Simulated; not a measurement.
Reaction (ligand exchange at a B–O bond): `BOCCO` + `[SiH3][SiH2]N[SiH2]Cl` → `BN([SiH2][SiH3])[SiH2]Cl` + `OCCO`

Isolated molecules relaxed with PBE0-D4/def2-TZVP; ΔE leaves out vibrations. CBS: MP2 limit from def2 TZ/QZ plus the TZ coupled-cluster correction, frozen cores. This one scheme is used for every species. Functionals use def2-TZVPP. B3LYP here is the variant with VWN-RPA as its local correlation; programs differ in this. Each species was taken in one conformer, which may not be the lowest.

```
             level  ΔE (kJ/mol)  difference from CCSD(T)/CBS
            PBE-D4         16.2                         -1.3
         r2SCAN-D4         19.4                          1.9
           PBE0-D4         16.0                         -1.5
          B3LYP-D4         20.2                          2.7
           ωB97X-V         19.7                          2.2
           ωB97M-V         18.2                          0.7
            B2PLYP         22.8                          5.3
               PBE         20.2                          2.7
            r2SCAN         20.4                          2.9
              PBE0         19.6                          2.1
             B3LYP         26.7                          9.2
     HF/def2-TZVPP         30.4                         12.9
    MP2/def2-TZVPP         14.5                         -3.0
SCS-MP2/def2-TZVPP         18.0                          0.5
   CCSD/def2-TZVPP         18.6                          1.1
CCSD(T)/def2-TZVPP         16.6                         -0.9
     HF/def2-QZVPP         31.2                         13.7
    MP2/def2-QZVPP         15.3                         -2.2
SCS-MP2/def2-QZVPP         18.9                          1.4
      HF/CBS(def2)         31.3                         13.8
     MP2/CBS(def2)         15.4                         -2.1
    CCSD/CBS(def2)         19.5                          2.0
       CCSD(T)/CBS         17.5                            0
```

Largest T1 diagnostic among the species: 0.013.

The D4 term adds −6.5 kJ/mol with B3LYP and −3.6 kJ/mol with PBE0; it sums over pairs of atoms, weighted by their polarisabilities, and B3LYP, whose exchange is more repulsive, gets the larger term. In def2-TZVPP, CCSD(T) changes the Hartree–Fock value by −13.7 kJ/mol (the triples alone add −2.0 kJ/mol) and MP2 changes it by −15.9 kJ/mol.

CCSD(T)/CBS has its own doubt, a few kJ/mol and more with outer-core shells, so smaller differences from it don't rank the levels.

Wall times of runs on species here (10 to 15 atoms): PBE-D4/def2-TZVPP single point (4 runs), 2.3 to 5.5 s each on 2 to 4 threads, plus one NVIDIA H100 GPU for one of the runs; wB97X-V/def2-TZVPP single point (4 runs), 7 to 13 s each on 2 to 4 threads, plus one NVIDIA H100 GPU for one of the runs; CCSD(T)/def2-QZVPP single point, 20 s on one NVIDIA H100 GPU, with 2 threads; PBE0-D4/def2-TZVP vibrational analysis, 6.3 min on 4 threads. They ran on AMD EPYC 7R13 or Arm Neoverse V1 (where recorded). Some hosts and some GPUs were shared, so the times are rough. The program was a development build.
